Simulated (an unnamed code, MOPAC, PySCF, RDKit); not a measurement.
Dimer: HF (SMILES F) (first 2 atoms) with CHF3 (SMILES FC(F)F); geometry from B3LYP-D3(BJ)/def2-TZVP, rigid monomers moved along the line of their centres of mass till H2···F3 is 2.33 Å.
(charge 0, multiplicity 1):
| atom | x (Å) | y (Å) | z (Å) |
|---|---|---|---|
| F | 0.2502 | 0.2326 | -0.1442 |
| H | -0.0247 | 0.9142 | 0.4229 |
| F | -0.1889 | 1.1124 | 2.7433 |
| C | 0.1954 | -0.0627 | 3.3081 |
| F | -0.8445 | -0.5459 | 3.9914 |
| F | 1.1892 | 0.2000 | 4.1595 |
| H | 0.5136 | -0.7559 | 2.5308 |

```
level                                                     interaction energy (kcal/mol)  minus MP2/CBS(aug-cc-pVDZ, aug-cc-pVTZ) + ΔCCSD(T)/aug-cc-pVDZ  cost
--------------------------------------------------------  -----------------------------  --------------------------------------------------------------  ----
UFF                                                                                0.71                                                            3.33     -
AM1                                                                               -1.78                                                            0.85     -
PM6                                                                                0.59                                                            3.22     -
HF/STO-3G (no counterpoise)                                                       -1.14                                                            1.49     -
HF/aug-cc-pVDZ                                                                    -2.06                                                            0.57     -
PBE/def2-TZVPPD                                                                   -2.29                                                            0.34    ×1
PBE-D4/def2-TZVPPD                                                                -2.66                                                           -0.04    ×1
BP86/6-31G* (no counterpoise)                                                     -3.70                                                           -1.08     -
r2SCAN-D4/def2-TZVPPD                                                             -2.80                                                           -0.18    ×1
PBE0-D3(BJ)/def2-TZVPPD                                                           -2.66                                                           -0.03    ×2
M06-2X/6-31G* (no counterpoise)                                                   -4.40                                                           -1.78     -
wB97M-V/def2-TZVPPD                                                               -2.63                                                           -0.01    ×3
SCS-MP2/aug-cc-pVDZ                                                               -2.17                                                            0.45     -
MP2/CBS(aug-cc-pVDZ, aug-cc-pVTZ) + ΔCCSD(T)/aug-cc-pVDZ                          -2.62                                                            0.00   ×10
```

 The comparison column counts from a level with limits of its own.

The rows run from -4.40 (M06-2X/6-31G* (no counterpoise)) to 0.71 kcal/mol (UFF). The dispersion term adds -0.38 in PBE-D4.

Monomers are frozen at their geometry in the pair; levels with a basis set take the counterpoise correction. Rows marked so take none. RDKit's UFF carries no charges.

Correlated levels freeze the cores. CBS: X⁻³ extrapolation of the correlation energy, Hartree–Fock from the larger set. Rows in 6-31G*, STO-3G carry no dispersion term and start afresh at each structure (6-31G* with six Cartesian d functions). The state that AM1, PM6 reach isn't checked.

The values were computed with the unnamed code (Gaussian orbitals); MOPAC for AM1, PM6 (differences of heats of formation); PySCF for 6-31G* rows, STO-3G rows, the dispersion terms; RDKit for the force fields.

Costs are rough ratios of core time to PBE/def2-TZVPPD (about 7 s over the structures, on one shared machine); a dash marks a level with no comparable run of its own.

The unnamed code is a first-principles code.
